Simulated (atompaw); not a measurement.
Nb: PAW (atompaw) pseudisation with PBE, scalar-relativistic reference atom.

atompaw 4.2.0.5 input, output lines left out:

```
Nb 41
GGA-PBE scalarrelativistic loggrid 1500 logderivrange -2 5 176
5 5 4 0 0 0
5 0 0
5 1 0
4 2 5
0 0 0
c
c
c
c
v
c
c
c
v
c
v
2
3.00 2.60 2.10 2.50
y
1.8
n
y
0.7
n
y
3.2
n
modrrkj vanderbiltortho besselshape
bessel
2.55
2.55
3.00
3.00
2.85
3.00
```

All-electron outer shells of the reference configuration (PBE, scalar-relativistic, ld1.x):

```csv
shell,level (eV),outermost node (bohr),outermost maximum (bohr)
4s,-56.60,0.53,1.04
4p,-32.82,0.54,1.13
5s,-3.47,1.41,3.15
4d,-1.91,0.55,1.53
5p,-0.89,1.64,4.59
```

Does the generator finish with these settings?

No. atompaw 4.2.0.5 stopped with "atompaw: The overlap operator has at least one negative eigenvalue!": the overlap operator built from these waves and projectors is not positive definite.

Timing: the atompaw run behind this lasted 12 s of wall time on one thread (processor not recorded).
